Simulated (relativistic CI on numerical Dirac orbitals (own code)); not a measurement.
**Energy levels of Fm92+**

Calculated at this level of theory: Dirac-Coulomb-Breit CI, separate exchange-only KLI orbitals for each configuration, QED by a radiative potential, unscaled Slater integrals (own radial code, finite nucleus).

CI space (outside the closed core 1s2): 2s²2p⁴, 2s2p⁵, 2p⁶, 2s²2p³3s, 2s²2p³3p, 2s²2p³3d, 2p⁵3s, 2p⁵3p, 2p⁵3d, 2s2p⁴3s, 2s2p⁴3p, 2s2p⁴3d, 2s²2p³4s, 2s²2p³4p, 2s²2p³4d, 2s²2p³4f. Levels of other configurations are missing.

The lowest level is 2s²2p⁴ ³P2, with 67 % of that term; Hund's rules for 2s²2p⁴ give ³P with J = 2, in agreement.

| No. | Configuration | Term | J | E (eV) | % | Landé g | jj configuration (%) |
| --- | --- | --- | --- | --- | --- | --- | --- |
| 1 | 2s²2p⁴ | ³P | 2 | 0.0 | 67 | 1.268 | 2p3/2^2 (100) |
| 2 | 2s²2p⁴ | ¹S | 0 | 98.2 | 66 |  | 2p3/2^2 (100) |
| 3 | 2s²2p⁴ | ³P | 1 | 6017.4 | 100 | 1.442 | 2p1/2 2p3/2^3 (100) |
| 4 | 2s²2p⁴ | ¹D | 2 | 6032.2 | 67 | 1.088 | 2p1/2 2p3/2^3 (100) |
| 5 | 2s2p⁵ | ³P° | 2 | 6689.5 | 100 | 1.425 | 2s 2p3/2^3 (100) |
| 6 | 2s2p⁵ | ¹P° | 1 | 6824.5 | 65 | 1.114 | 2s 2p3/2^3 (100) |
| 7 | 2s²2p⁴ | ³P | 0 | 12123.2 | 66 |  | 2p3/2^4 (100) |
| 8 | 2s2p⁵ | ³P° | 0 | 12737.9 | 100 |  | 2s 2p1/2 2p3/2^4 (100) |
| 9 | 2s2p⁵ | ³P° | 1 | 12781.7 | 65 | 1.225 | 2s 2p1/2 2p3/2^4 (100) |
| 10 | 2p⁶ | ¹S | 0 | 13573.1 | 100 |  | closed (100) |
| 11 | 2s²2p³3s | ³P° | 2 | 15495.9 | 50 | 1.443 | 2p3/2 3s (100) |
| 12 | 2s²2p³3s | ¹P° | 1 | 15510.0 | 33 | 1.096 | 2p3/2 3s (100) |
| 13 | 2s²2p³3p | ³D | 2 | 15698.6 | 26 | 1.110 | 2p3/2 3p1/2 (100) |
| 14 | 2s²2p³3p | ³P | 1 | 15699.6 | 33 | 1.428 | 2p3/2 3p1/2 (100) |
| 15 | 2s²2p³3p | ³D | 3 | 17436.9 | 51 | 1.288 | 2p3/2 3p3/2 (100) |
| 16 | 2s²2p³3p | ³P | 1 | 17438.7 | 34 | 1.292 | 2p3/2 3p3/2 (100) |
| 17 | 2s²2p³3p | ³P | 2 | 17483.7 | 46 | 1.285 | 2p3/2 3p3/2 (100) |
| 18 | 2s²2p³3p | ³P | 0 | 17526.1 | 68 |  | 2p3/2 3p3/2 (100) |
| 19 | 2s²2p³3d | ³D° | 2 | 17609.6 | 33 | 1.013 | 2p3/2 3d3/2 (100) |
| 20 | 2s²2p³3d | ³F° | 3 | 17619.4 | 27 | 1.027 | 2p3/2 3d3/2 (100) |
| 21 | 2s²2p³3d | ³D° | 1 | 17627.1 | 37 | 1.029 | 2p3/2 3d3/2 (100) |
| 22 | 2s²2p³3d | ³P° | 0 | 17638.7 | 66 |  | 2p3/2 3d3/2 (100) |
| 23 | 2s²2p³3d | ³F° | 4 | 17985.4 | 52 | 1.210 | 2p3/2 3d5/2 (100) |
| 24 | 2s²2p³3d | ³D° | 2 | 18003.2 | 34 | 1.189 | 2p3/2 3d5/2 (100) |
| 25 | 2s²2p³3d | ³D° | 3 | 18023.3 | 49 | 1.194 | 2p3/2 3d5/2 (100) |
| 26 | 2s²2p³3d | ¹P° | 1 | 18045.7 | 31 | 1.093 | 2p3/2 3d5/2 (100) |
| 27 | 2s²2p³3s | ⁵S° | 2 | 21502.0 | 54 | 1.550 | 2p1/2 2p3/2^2 3s (100) |
| 28 | 2s²2p³3s | ³S° | 1 | 21520.6 | 56 | 1.267 | 2p1/2 2p3/2^2 3s (100) |
| 29 | 2s²2p³3s | ³D° | 3 | 21521.4 | 100 | 1.264 | 2p1/2 2p3/2^2 3s (100) |
| 30 | 2s²2p³3s | ¹D° | 2 | 21537.2 | 68 | 0.981 | 2p1/2 2p3/2^2 3s (100) |

Energies count from the lowest computed level; ° marks odd parity. Filled j subshells are mostly left out of the jj labels.

The mean weight of the leading LS term, summed over parents, in these 30 levels is 58 %, and that of the leading jj configuration (from the same eigenvectors) 100 %, so jj coupling describes them better and the LS labels are nominal.

At this charge energies of transitions that change n are usually good to better than 1 %, and those within a shell (Δn = 0) to a few per cent.

LS names give the leading component of a level, which can be under half, so a name can repeat, a term be missing and a line seem to break the LS rules.

The run behind this needed 0.71 s of wall time on one thread (processor not recorded).
